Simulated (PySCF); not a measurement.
# Computed properties of C₄H₈OSi, SMILES C(/C=C)=C\[SiH2]O

C₄H₈OSi, SMILES C=C/C=C/[SiH2]O. The structure is a stationary point at ωB97X-D3(BJ)/def2-SVP. The structure was generated by enumeration; whether it is a known compound was not checked. The values are those of a single conformer. All values are computed for the isolated molecule unless a solvent is named; none is compared with measurement here.

**Structure.** All 36 harmonic modes at ωB97X-D3(BJ)/def2-SVP (PySCF) are real, so it is a minimum. With heavy atoms numbered as in [CH2:1]=[CH:2]/[CH:3]=[CH:4]/[SiH2:5][OH:6], the shortest bond between them is C1–C2 at 1.339 Å and the longest C4–Si5 at 1.866 Å.

**Vibrations.** The strongest infrared lines (harmonic, unscaled, degenerate partners summed) lie at 943 cm⁻¹ (304 km/mol, H 56 %, Si 22 %, C 17 %), 2227 cm⁻¹ (196 km/mol, H 97 %), 2279 cm⁻¹ (153 km/mol, H 97 %). The softest mode is at 82 cm⁻¹ and the zero-point energy is 68.0 kcal/mol.

**Electronic structure.** r2SCAN/def2-TZVP (PySCF) places the frontier levels at -6.18 and -2.05 eV, a gap of 4.13 eV, and gives a dipole moment of 1.77 D and a mean polarisability of 85.8 bohr³. PBE/def2-TZVP (PySCF) at the same geometry gives -6.00 and -2.18 eV, so its gap is 0.31 eV narrower. An orbital gap is neither the optical nor the fundamental gap.

**Excitations.** TDA-PBE0/def2-SVPD (PySCF) has S1 at 5.86 eV (212 nm, f = 0.879, bright); the most intense of the 10 singlets computed lies at 5.86 eV (f = 0.88). T1 (TDA) is at 3.07 eV, 2.79 eV under S1. TDA-PBE/def2-SVPD (PySCF) puts S1 at 5.04 eV. No vertical singlet excitation falls in the visible range (under 3.1 eV).

**NMR.** GIAO shifts at KT2/pcSseg-1 (PySCF) (non-relativistic, atoms alike by connectivity averaged): ¹³C from 119.3 to 147.4 ppm against TMS; ¹H from 0.6 to 6.9 ppm against TMS; ²⁹Si at -21.2 ppm against TMS.

**Solvation.** SMD-M06-2X/def2-SVP (PySCF) gives -2.8 kcal/mol in water, -5.6 kcal/mol in dichloromethane, -3.5 kcal/mol in dimethylsulfoxide (1 M in both phases, gas-phase geometry); of these solvents dichloromethane holds the molecule best.
